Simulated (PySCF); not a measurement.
Order these species by their calculated properties.

Species are written as SMILES; each is one conformer at its optimised geometry, gas phase, non-relativistic unless stated; the electronic structure was computed with PySCF and density fitting.

Dipoles, sizes and rotational constants follow the conformer. The torsions of the flexible species, by atom-mapped SMILES:
- `[CH3:1][CH:2]([CH3:3])[SiH:4]([PH2:5])[PH2:6]`: C1–C2–Si4–P5 57°, H–P5–Si4–C2 171°, H–P5–Si4–C2 -96°, H–P6–Si4–C2 -69°, H–P6–Si4–C2 24°
- `[CH3:1][Si:2]([CH3:3])([CH3:4])[O:5][CH:6]=[O:7]`: C1–Si2–O5–C6 61°, Si2–O5–C6–O7 0°
- `[CH2:1]=[C:2]=[C:3]([CH3:4])[CH2:5][C:6]([F:7])([F:8])[F:9]`: C2–C3–C5–C6 90°, C3–C5–C6–F7 61°
- `[CH3:1][C@@H:2]([F:3])[CH2:4][CH2:5][S@:6]([CH3:7])=[O:8]`: C1–C2–C4–C5 -179°, C2–C4–C5–S6 -178°, C4–C5–S6–C7 176°
- `[CH3:1][C:2]#[N+:3][CH2:4][O:5][C:6]([F:7])([F:8])[F:9]`: N3–C4–O5–C6 179°, C4–O5–C6–F7 -60°
- `[CH2:1]=[CH:2]/[C:3](=[CH:4]\[F:5])[O:6][CH:7]([F:8])[F:9]`: C1–C2–C3–C4 179°, C2–C3–O6–C7 161°, C3–O6–C7–F8 -166°
- `[CH:1]#[C:2][C@H:3]([CH2:4][CH3:5])[C:6]([F:7])([F:8])[F:9]`: C2–C3–C4–C5 66°, C2–C3–C6–F7 63°
- `[CH:1]#[C:2][C@@H:3]([F:4])[C+:5]([CH2:6][F:7])[C:8](=[CH2:9])[F:10]`: C2–C3–C5–C6 -99°, C3–C5–C6–F7 168°, C3–C5–C8–C9 179°
- `[CH2+:1][CH:2][O:3]/[C:4]([F:5])=[CH:6]\[CH:7]([F:8])[F:9]`: C1–C2–O3–C4 -2°, C2–O3–C4–F5 -3°, C4–C6–C7–F8 -140°
- `[CH2:1]=[C:2](/[CH:3]=[CH:4]\[F:5])[CH2:6][CH:7]([F:8])[F:9]`: C1–C2–C3–C4 179°, C1–C2–C6–C7 101°, C2–C6–C7–F8 180°

Question: Rank by static isotropic polarisability, lowest first (PBE0/def2-SVPD at GFN2-xTB geometries).
A. `C[C@@H](F)CC[S@](C)=O`
B. `CC(C)[SiH](P)P`
C. `FC(OC[N+]#CC)(F)F`
D. `C[Si](C)(C)OC=O`
E. `C=C/C(=C\F)OC(F)F`
F. `C=C=C(C)CC(F)(F)F`

Answer: C (59.6 au), E (71.1 au), F (77.3 au), D (79.4 au), A (89.5 au), B (118.7 au).

Question: Rank by dipole moment, highest first (PBE0/def2-SVPD at GFN2-xTB geometries).
A. `C([C@@H](C)F)C[S@@](=O)C`
B. `CC(C)[SiH](P)P`
C. `C#C[C@H](CC)C(F)(F)F`
D. `C=C/C(=C\F)OC(F)F`
E. `C[Si](C)(C)OC=O`

Answer: C (2.46 D), E (2.27 D), A (2.04 D), D (1.46 D), B (1.20 D).

Question: Rank by lowest singlet excitation, highest first (TDDFT PBE0/def2-SVPD at GFN2-xTB geometries).
A. `C#C[C@@H](F)[C+](CF)C(=C)F`
B. `C=C=C(C)CC(F)(F)F`
C. `C#C[C@H](CC)C(F)(F)F`
D. `C[C@@H](F)CC[S@](C)=O`
E. `C=C/C(=C\F)OC(F)F`

Answer: C (6.70 eV), D (5.92 eV), B (5.73 eV), E (5.59 eV), A (2.94 eV).

Question: Rank by HOMO energy, lowest first (PBE0/def2-SVPD at GFN2-xTB geometries).
A. `FC(OC[N+]#CC)(F)F`
B. `C#C[C@H](CC)C(F)(F)F`
C. `C=C=C(C)CC(F)(F)F`
D. `C[Si](C)(C)OC=O`
E. `C=C/C(=C\F)OC(F)F`
F. `C#C[C@@H](F)[C+](CF)C(=C)F`

Answer: A (-14.26 eV), F (-13.27 eV), B (-8.32 eV), D (-8.19 eV), C (-7.43 eV), E (-7.12 eV).

Give the two extremes of that set in hartree.

`CC#[N+]COC(F)(F)F`: -0.524 Eh; `C=C/C(=C\F)OC(F)F`: -0.262 Eh.

Question: Rank by lowest triplet excitation (Tamm–Dancoff), highest first (TDA PBE0/def2-SVPD at GFN2-xTB geometries).
A. `C=C/C(=C\F)OC(F)F`
B. `C[C@@H](F)CC[S@](C)=O`
C. `CC#[N+]COC(F)(F)F`
D. `C=C=C(C)CC(F)(F)F`
E. `C#C[C@@H](F)[C+](CF)C(=C)F`
F. `C[Si](C)(C)OC=O`
G. `CC(C)[SiH](P)P`

Answer: C (5.76 eV), G (5.44 eV), F (5.25 eV), B (5.10 eV), D (4.49 eV), A (3.13 eV), E (1.97 eV).

Question: Rank by smallest rotational constant, lowest first (GFN2-xTB).
A. `C=C(/C=C\F)CC(F)F`
B. `[CH2+][CH]O/C(F)=C\C(F)F` [radical]
C. `C[C@@H](F)CC[S@](C)=O`
D. `CC(C)[SiH](P)P`
E. `C[Si](C)(C)OC=O`

Answer: C (0.639 GHz), B (0.737 GHz), A (0.887 GHz), D (0.953 GHz), E (1.513 GHz).

Run times: 10 timed runs behind this (inputs of 14 to 19 atoms) took 37 s to 2.1 min of wall time each (median 58 s), on one thread of various Arm Neoverse and Intel Xeon processors (where recorded). Some hosts were shared with other jobs, which can slow a run.
